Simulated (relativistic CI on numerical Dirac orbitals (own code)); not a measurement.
What each ingredient does to the levels of Lr39+

Base calculation: Dirac-Coulomb-Breit CI, separate exchange-only KLI orbitals for each configuration, model QED (radiative potential, 1s self-energy scaled to tabulated hydrogen-like ionisation energies), unscaled Slater integrals.

Configurations in the expansion (outside the closed core [Kr] 4d10): 4f14.5s2.5p2, 4f14.5s.5p3, 4f14.5s2.5p.5d, 4f14.5p4, 4f14.5s2.5d2, 4f14.5s2.5p.5f, 4f14.5s.5p2.5d, 4f14.5s2.5p.5g, 4f14.5s.5p2.5f, 4f14.5s2.5f2, 4f14.5p2.5d2, 4f12.5s2.5p4, 4f14.5p3.5d, 4f14.5s2.5d.5f, 4f13.5s2.5p3, 4f14.5s.5p2.5g. Levels of other configurations are missing.

Variants: (1) Breit term removed. Shifts of the energy above 4f14.5s2.5p2 3P_0, in eV, for the lowest level and the first level of each name with at least 55 % of one term (blank where a level changes its place among those of its configuration and J or its character, or is not in the variant):

| Level | Base | Δ(1) |
| --- | --- | --- |
| 4f14.5s2.5p2 3P_0 | 0.000 | 0.000 |
| 4f14.5s2.5p2 3P_1 | 147.828 | +1.554 |
| 4f14.5s2.5p2 1D_2 | 151.083 | +1.572 |
| 4f14.5s2.5p.5d 3F°_2 | 288.295 | +1.946 |
| 4f14.5s2.5p2 3P_2 | 301.543 | +3.099 |
| 4f14.5s2.5p2 1S_0 | 308.785 | +3.078 |
| 4f14.5s.5p3 3D°_3 | 390.867 | +2.059 |
| 4f14.5s.5p3 3P°_0 | 395.607 | +2.005 |
| 4f14.5s.5p3 1D°_2 | 402.444 | +2.079 |
| 4f14.5s2.5p.5d 3P°_0 | 449.929 | +3.433 |
| 4f14.5s2.5p.5d 3P°_1 | 450.093 | +3.469 |
| 4f14.5s2.5p.5d 3F°_4 | 467.178 | +3.922 |
| 4f14.5s2.5p.5d 3D°_3 | 482.258 | +3.884 |
| 4f14.5s2.5p.5d 1P°_1 | 484.097 | +3.863 |

At this charge energies of transitions that change n are usually good to better than 1 %, and those within a shell (Δn = 0) to a few per cent.

Ionisation energy from the two ground configurations alone: base 1588.59 eV; Breit term removed 1591.66 eV. The NIST ASD value (theoretical) is 1570 eV.

LS names give the leading component of a level, which can be under half, so a name can repeat, a term be missing and a line seem to break the LS rules.

Of two timed runs behind this, the shorter needed 0.79 s of wall time and the longer 0.98 s, on one thread (processor not recorded).
